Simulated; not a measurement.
Reactions of BrFH3NOSi, SMILES `N[Si](O)(F)Br`.

Calculated with an electronic-structure code (gas phase, PBE0-D4/def2-TZVP geometries, no zero-point term in ΔE). CCSD(T)/CBS is the MP2 limit (def2-TZVPP, def2-QZVPP) plus CCSD(T) − MP2 in def2-TZVPP, frozen cores. This one scheme is used for every species, atoms too. For atomizations the MP2-based limit and the directly extrapolated one differ by several kJ/mol either way, and by 10 to 25 for some Ge, Se and Sn compounds, so smaller differences from it don't rank the levels. DFT in def2-TZVPP. B3LYP here is the variant with VWN-RPA as its local correlation; programs differ in this. Open shells (•) are unrestricted, without spin–orbit coupling. Spin–orbit coupling would lower the free atoms: a little for F, O, Si; clearly for Br. Bonds to Br are less sure, by a few kJ/mol each and by 10 to 20 or more in all where they break to atoms, as the def2 sets lack core-valence functions. Scalar relativity is left out up to krypton. One conformer a species, not always the lowest.

| reaction | B3LYP-D4 (eV) | CCSD(T)/CBS(def2) (eV) |
| --- | --- | --- |
| `N[Si](O)(F)Br` + `O[SiH3]` → `O[Si](F)(Br)O[SiH3]` + NH₃ | -0.65 | -0.64 |
| `N[Si](O)(F)Br` → `F[Si]Br` + `NO` | 5.60 | 5.89 |
| `N[Si](O)(F)Br` + CH₄ → `C[Si](N)(O)Br` + H–F | 1.53 | 1.48 |
| `N[Si](O)(F)Br` + `CC` → `CC[Si](N)(O)Br` + H–F | 1.57 | 1.51 |
| `N[Si](O)(F)Br` + H₂O → `N[Si](O)(O)F` + HBr | -0.25 | -0.20 |
| `N[Si](O)(F)Br` → Br• + F• + 3 H• + N• + O• + Si• | 31.43 | 31.90 |
| `N[Si](O)(F)Br` + HCl → `N[Si](O)(F)Cl` + HBr | -0.10 | -0.08 |
| `N[Si](O)(F)Br` + HCl → `O[Si](F)(Cl)Br` + NH₃ | -0.24 | -0.25 |
| `N[Si](O)(F)Br` + NH₃ → `N[Si](N)(O)F` + HBr | 0.21 | 0.24 |
| `N[Si](O)(F)Br` → Br• + `N[Si](O)F`• | 4.32 | 4.64 |

Largest T1 diagnostic: 0.014, for `N[Si](O)F`•.

Wall-clock times of runs on species here (2 to 14 atoms): PBE0-D4/def2-TZVPP single point (19 runs), 0.15 to 7 s each on 2 to 4 threads, plus one NVIDIA H100 GPU for 2 of the runs; PBE0-D4/def2-TZVP vibrational analysis (16 runs), 0.8 s to 2.4 min each on 2 to 4 threads. They ran on various AMD EPYC, Arm Neoverse and Intel Xeon processors (where recorded). Some hosts and some GPUs were shared, so the times are rough. The program was a development build.
